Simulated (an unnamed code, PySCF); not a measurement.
Gas-phase reaction 2 R1 → P1, each structure at its B3LYP-D3(BJ)/def2-TZVP stationary point, reached from a drawn start (curvature not checked).
R1, H2O (SMILES O) (charge 0, multiplicity 1):
```csv
atom,x (Å),y (Å),z (Å)
O,0.0000,0.0000,0.3896
H,0.0000,0.7650,-0.1949
H,0.0000,-0.7650,-0.1949
```
P1, H4O2 (SMILES O.O) (charge 0, multiplicity 1):
```xyz
6

O     -1.085    -0.213     0.571
H     -1.464     0.639     0.813
H     -1.687    -0.591    -0.079
O      1.444     0.279    -0.753
H      0.638     0.067    -0.254
H      2.155    -0.182    -0.297
```

P less R. No zero-point or thermal terms. One arrangement of each flexible species, with no search for the lowest. No counterpoise correction.

Run with the unnamed code with Gaussian orbitals; PySCF for the D3/D4 terms. No computed number here is a measurement.

Question: Estimate the reaction energy that wB97X-V/def2-TZVPPD returns for this input.

Answer: -5.0 kcal/mol

Question: Give the reaction energy at the level B3LYP-D4/def2-TZVPPD.

Answer: -5.1 kcal/mol

Question: Estimate the reaction energy that CAM-B3LYP-D3(BJ)/def2-TZVPPD returns for this input.

Answer: -5.6 kcal/mol
